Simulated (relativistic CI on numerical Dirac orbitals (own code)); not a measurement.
Electric-dipole transitions in Db VI

Calculated at this level of theory: Dirac-Coulomb-Breit CI, separate exchange-only KLI orbitals for each configuration, QED by a radiative potential, valence Slater integrals scaled by 0.85, P86 correlation energy added to each configuration (own radial code, finite nucleus).

Configuration list (outside the closed core [Xe] 4f14 5d10): 5f¹⁴6s²6p⁶, 5f¹⁴6s²6p⁵6d, 5f¹³6s²6p⁶6d, 5f¹³6s²6p⁶7s, 5f¹³6s²6p⁶5g, 5f¹⁴6s²6p⁵6f, 5f¹³6s²6p⁶7p, 5f¹⁴6s²6p⁵7s, 5f¹³6s²6p⁶8s, 5f¹³6s²6p⁶7d, 5f¹³6s²6p⁶6f, 5f¹⁴6s6p⁶6d, 5f¹⁴6s²6p⁵7p, 5f¹³6s²6p⁶8p, 5f¹³6s²6p⁶7f, 5f¹³6s²6p⁶9s, 5f¹³6s²6p⁶8d, 5f¹³6s²6p⁶9p, 5f¹⁴6s²6p⁵8s, 5f¹⁴6s²6p⁵7d, 5f¹⁴6s6p⁶6f. Double excitations out of closed p, d and f shells are left out; levels of such configurations are missing from the list, as are those of other unlisted configurations, and high levels can miss mixing partners.

```tsv
λ vac (Å)	Lower	Upper	A (s⁻¹)	log gf	S velocity/length
188.14	5f¹⁴6s²6p⁶ ¹S0 [1]	5f¹³6s²6p⁶8d ³P°1 [180]	1.15e+11	0.26	0.55
205.59	5f¹⁴6s²6p⁶ ¹S0 [1]	5f¹⁴6s²6p⁵6d ³D°1 [112]	8.53e+10	0.21	0.68
302.68	5f¹⁴6s²6p⁶ ¹S0 [1]	5f¹⁴6s²6p⁵6d ¹P°1 [37]	1.55e+11	0.80	0.58
311.66	5f¹³6s²6p⁶6d ³H°5 [3]	5f¹³6s²6p⁶7f ¹I6 [157]	1.19e+10	0.35	0.84
323.79	5f¹³6s²6p⁶6d ³H°6 [6]	5f¹³6s²6p⁶7f ³I7 [159]	1.13e+10	0.42	0.81
418.86	5f¹³6s²6p⁶6d ³P°2 [2]	5f¹³6s²6p⁶6f ³P2 [56]	1.47e+10	0.29	0.90
422.14	5f¹³6s²6p⁶6d ³P°2 [2]	5f¹³6s²6p⁶6f ³S1 [54]	2.35e+10	0.27	0.90
425.18	5f¹³6s²6p⁶6d ³H°5 [3]	5f¹³6s²6p⁶6f ³H5 [66]	6.15e+09	0.26	0.90
428.59	5f¹³6s²6p⁶6d ³H°4 [12]	5f¹³6s²6p⁶6f ³I5 [82]	2.45e+10	0.87	0.90
429.39	5f¹³6s²6p⁶6d ³H°5 [3]	5f¹³6s²6p⁶6f ¹I6 [57]	2.54e+10	0.96	0.90
432.10	5f¹³6s²6p⁶6d ³D°3 [4]	5f¹³6s²6p⁶6f ³F4 [64]	1.00e+10	0.40	0.89
434.03	5f¹³6s²6p⁶6d ³D°3 [4]	5f¹³6s²6p⁶6f ³D3 [61]	1.17e+10	0.36	0.90
435.93	5f¹³6s²6p⁶6d ³G°4 [5]	5f¹³6s²6p⁶6f ³H5 [66]	1.68e+10	0.72	0.89
436.31	5f¹³6s²6p⁶6d ³G°4 [5]	5f¹³6s²6p⁶6f ³F4 [64]	1.17e+10	0.48	0.90
438.89	5f¹³6s²6p⁶6d ³G°3 [16]	5f¹³6s²6p⁶6f ³H4 [92]	1.75e+10	0.66	0.89
447.13	5f¹³6s²6p⁶6d ³H°6 [6]	5f¹³6s²6p⁶6f ³H6 [69]	5.09e+09	0.30	0.87
448.38	5f¹⁴6s²6p⁵6d ³F°3 [27]	5f¹⁴6s²6p⁵6f ³G4 [119]	1.98e+10	0.73	0.95
451.92	5f¹³6s²6p⁶6d ¹D°2 [8]	5f¹³6s²6p⁶6f ¹D2 [67]	1.48e+10	0.36	0.87
452.23	5f¹³6s²6p⁶6d ¹D°2 [8]	5f¹³6s²6p⁶6f ¹F3 [65]	1.04e+10	0.35	0.87
452.40	5f¹³6s²6p⁶6d ³H°6 [6]	5f¹³6s²6p⁶6f ³I7 [60]	2.57e+10	1.07	0.88
455.29	5f¹³6s²6p⁶6d ³H°5 [18]	5f¹³6s²6p⁶6f ³I6 [86]	2.53e+10	1.01	0.88
458.78	5f¹³6s²6p⁶6d ³F°4 [9]	5f¹³6s²6p⁶6f ¹G4 [70]	8.06e+09	0.36	0.88
459.08	5f¹³6s²6p⁶6d ³F°4 [9]	5f¹³6s²6p⁶6f ³G5 [68]	1.67e+10	0.76	0.87
461.13	5f¹³6s²6p⁶6d ³D°3 [10]	5f¹³6s²6p⁶6f ¹G4 [70]	1.40e+10	0.60	0.87
463.93	5f¹³6s²6p⁶6d ³G°5 [11]	5f¹³6s²6p⁶6f ³H6 [69]	1.96e+10	0.91	0.87
463.99	5f¹³6s²6p⁶6d ³G°4 [23]	5f¹³6s²6p⁶6f ³H5 [94]	1.84e+10	0.81	0.87
464.19	5f¹⁴6s²6p⁵6d ³F°4 [30]	5f¹⁴6s²6p⁵6f ³G5 [120]	2.34e+10	0.92	0.92
482.88	5f¹⁴6s²6p⁵6d ³D°3 [32]	5f¹⁴6s²6p⁵6f ³F4 [127]	1.97e+10	0.79	0.90
727.92	5f¹³6s²6p⁶6d ³H°6 [6]	5f¹³6s²6p⁶7p ³G5 [40]	4.01e+09	0.54	0.80
828.60	5f¹³6s²6p⁶7p ³G4 [36]	5f¹³6s²6p⁶7d ³H°5 [59]	6.47e+09	0.86	0.91
847.96	5f¹³6s²6p⁶6d ³P°2 [2]	5f¹³6s²6p⁶7p ³D3 [35]	1.66e+09	0.10	0.75
888.69	5f¹³6s²6p⁶6d ³H°5 [3]	5f¹³6s²6p⁶7p ³G4 [36]	2.62e+09	0.45	0.73
943.76	5f¹³6s²6p⁶7s ³F°4 [20]	5f¹³6s²6p⁶7p ³G5 [40]	3.84e+09	0.75	0.94
948.44	5f¹³6s²6p⁶7s ³F°3 [28]	5f¹³6s²6p⁶7p ³G4 [47]	4.01e+09	0.69	0.93
1132.5	5f¹³6s²6p⁶7p ³G5 [40]	5f¹³6s²6p⁶7d ³H°6 [73]	4.60e+09	1.06	0.92
1134.6	5f¹³6s²6p⁶7p ³G4 [47]	5f¹³6s²6p⁶7d ³H°5 [99]	4.57e+09	0.99	0.92
1140.1	5f¹⁴6s²6p⁵7p ³D3 [50]	5f¹⁴6s²6p⁵7d ³F°4 [129]	4.51e+09	0.90	0.91
1143.1	5f¹³6s²6p⁶7p ³F4 [43]	5f¹³6s²6p⁶7d ³G°5 [78]	3.10e+09	0.82	0.92
1176.4	5f¹³6s²6p⁶6f ³I5 [82]	5f¹³6s²6p⁶5g ³K°6 [186]	5.46e+09	1.17	0.90
1177.9	5f¹³6s²6p⁶6f ¹I6 [57]	5f¹³6s²6p⁶5g ¹K°7 [144]	5.45e+09	1.23	0.90
1186.0	5f¹³6s²6p⁶6f ³I7 [60]	5f¹³6s²6p⁶5g ³K°8 [143]	5.48e+09	1.29	0.90
1190.4	5f¹³6s²6p⁶6f ³I6 [86]	5f¹³6s²6p⁶5g ³K°7 [185]	5.45e+09	1.24	0.90
1207.9	5f¹³6s²6p⁶6f ³G5 [68]	5f¹³6s²6p⁶5g ¹I°6 [151]	3.74e+09	1.03	0.90
1210.9	5f¹³6s²6p⁶6f ³H5 [94]	5f¹³6s²6p⁶5g ³I°6 [191]	4.73e+09	1.13	0.90
1211.0	5f¹³6s²6p⁶6f ³H6 [69]	5f¹³6s²6p⁶5g ³I°7 [149]	4.61e+09	1.18	0.90
```

Terms are leading LS components. Brackets give the number of a level in order of energy, since labels repeat. The list gives strong lines, with weight on those to low levels, among the lowest 233 of 251 levels, so that lines to higher ones, which can be the strongest, are missing. Levels whose partners in the same complex of configurations lie outside the list can be far off, and so can their lines. Rates are taken at the computed energies, electric ones in the length gauge. A velocity-to-length ratio far from 1 marks an uncertain rate.

At this charge configurations can still be misplaced by up to about 7 % of their energy. Levels and lines within the n = 5 or 6 shells can be off by up to 10 % or somewhat more, and those that change n by about 2 %, since core polarisation is missing. Levels that differ in their count of f electrons can be misplaced by several ten thousand cm⁻¹, since the correlation energy of f electrons is missing or only estimated; rates across such gaps can be off by orders of magnitude.

LS names give the leading component of a level, which can be under half, so a name can repeat, a term be missing and a line seem to break the LS rules.

Timing: the calculation behind this took 3.2 s of wall time on one thread of Intel Xeon Platinum 8488C (Sapphire Rapids). The host was shared with other jobs.
